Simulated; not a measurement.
A nudged elastic band was laid between two geometries of Ge2H6 + H2 (10 atoms, charge 0, multiplicity 1).

Computed with RKS PBE0-D4/def2-SVP.

```json
{
 "movable images": "7",
 "climbing image": "yes",
 "spring": "5.0 eV/Å²",
 "optimiser": "quadratic models (default)",
 "start path": "through a guess of the saddle point",
 "force threshold": "0.05 eV/Å",
 "iteration limit": "60",
 "end points": "relaxed"
}
```

Initial state:

```xyz
10
Properties=species:S:1:pos:R:3
Ge 0.364 -0.009 0.206
Ge 0.372 -0.014 2.628
H -1.050 -0.240 3.173
H 1.283 -1.135 3.159
H 0.892 1.333 3.163
H 1.805 0.121 -0.321
H -0.465 1.170 -0.335
H -0.238 -1.321 -0.330
H -3.154 0.177 0.539
H -3.113 -0.081 1.254
```

Final state:

```xyz
10
Properties=species:S:1:pos:R:3
Ge -0.275 0.049 -0.857
Ge -0.386 -0.049 3.484
H -0.653 -0.128 4.996
H 0.492 -1.236 3.055
H 0.337 1.269 3.159
H 0.809 0.141 0.229
H -0.176 1.271 -1.784
H -0.071 -1.235 -1.676
H -1.660 0.019 -0.195
H -1.721 -0.100 2.726
```

Which bonds break or form, and what moves?

Bonds broken: Ge1–Ge2, H9–H10. Bonds formed: Ge1–H9, Ge2–H10. Ge2H6 + H2 becomes GeH4 + GeH4.

What energy profile does the band end with?

It converged. The highest image is number 3 of 0 to 8, 3.33 eV above the first end and 3.28 eV above the last; the last end lies 0.05 eV above the first. A structure lower than the last end lies on the path between it and the top, so the climb from that side starts below the end, which may itself be a saddle point or a shallow side well. Neighbouring images differ by up to 3.2 eV, so the band resolves the path poorly. A vibrational analysis at the climbing image gives one clearly imaginary mode, 1816i cm⁻¹: a first-order saddle point. The orbitals stay closed-shell, which can raise the energy where a bond breaks towards radicals; this wasn't checked here.

```csv
image,path coordinate (Å),energy (eV),Ge1–Ge2 (Å),H9–H10 (Å),Ge1–H9 (Å)
0,0.00,0.00,2.42,0.76,3.54
1,1.74,0.00,2.42,0.76,3.63
2,3.48,0.14,2.44,0.76,2.87
3,5.22,3.33,2.88,1.10,1.99
4,6.63,0.30,3.60,1.91,1.53
5,8.03,0.04,4.17,2.96,1.54
6,9.44,0.04,4.28,3.08,1.54
7,10.84,0.04,4.20,3.09,1.54
8,12.25,0.05,4.34,2.92,1.54
```

What is the geometry of the highest image?


```xyz
10
Properties=species:S:1:pos:R:3
Ge -0.089 0.133 -0.183
Ge -0.362 0.023 2.684
H -1.343 0.543 3.768
H 0.453 -1.232 3.008
H 0.597 1.241 2.426
H 1.451 -0.022 -0.162
H -0.389 1.621 -0.486
H -0.640 -0.714 -1.360
H -1.214 -0.579 1.301
H -1.769 -1.014 2.139
```

Time of the run: 18 min on 2 threads of Arm Neoverse V1, with other jobs on the host, peak memory 0.27 GiB.
